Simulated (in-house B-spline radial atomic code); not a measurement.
# Ionising Ts with different functionals

Computed with a B-spline radial code for spherical atoms: four-component Dirac-Coulomb Hamiltonian, Fermi nucleus of rms radius 6.1289 fm, spin-restricted, spherical fractional occupations for the functionals. The ionisation energy is the difference of two self-consistent energies, [Rn] 5f14 6d10 7s2 7p5 → [Rn] 5f14 6d10 7s2 7p4, without Breit or QED terms; ε is the level of the shell that loses the electron (mean over j). The electron is taken from both j subshells in proportion to 2j + 1, so the result is a j average, not the step between ground levels.

Hybrids are left out here: with spherical fractional occupations of an open shell their exact exchange keeps a self-interaction that integer-occupation calculations don't have.

```json
{"method": "LDA VWN5", "rung": "LDA", "ΔSCF (eV)": "11.13", "-ε(7p) (eV)": "7.57"}
{"method": "relativistic LDA", "rung": "LDA", "ΔSCF (eV)": "11.08", "-ε(7p) (eV)": "7.54"}
{"method": "LDA PW92", "rung": "LDA", "ΔSCF (eV)": "11.12", "-ε(7p) (eV)": "7.57"}
{"method": "LDA exchange-only", "rung": "LDA", "ΔSCF (eV)": "9.99", "-ε(7p) (eV)": "6.52"}
{"method": "PBE", "rung": "GGA", "ΔSCF (eV)": "10.88", "-ε(7p) (eV)": "7.35"}
{"method": "PBEsol", "rung": "GGA", "ΔSCF (eV)": "10.93", "-ε(7p) (eV)": "7.39"}
{"method": "BLYP", "rung": "GGA", "ΔSCF (eV)": "10.76", "-ε(7p) (eV)": "7.23"}
{"method": "RPBE", "rung": "GGA", "ΔSCF (eV)": "10.81", "-ε(7p) (eV)": "7.29"}
{"method": "PW91", "rung": "GGA", "ΔSCF (eV)": "10.94", "-ε(7p) (eV)": "7.41"}
{"method": "BP86", "rung": "GGA", "ΔSCF (eV)": "11.03", "-ε(7p) (eV)": "7.50"}
{"method": "AM05", "rung": "GGA", "ΔSCF (eV)": "10.88", "-ε(7p) (eV)": "7.35"}
{"method": "OLYP", "rung": "GGA", "ΔSCF (eV)": "10.68", "-ε(7p) (eV)": "7.15"}
```

Timing: 12 timed runs behind this took 5.4 to 6.2 s of wall time each (median 5.7 s), on one thread (processor not recorded).
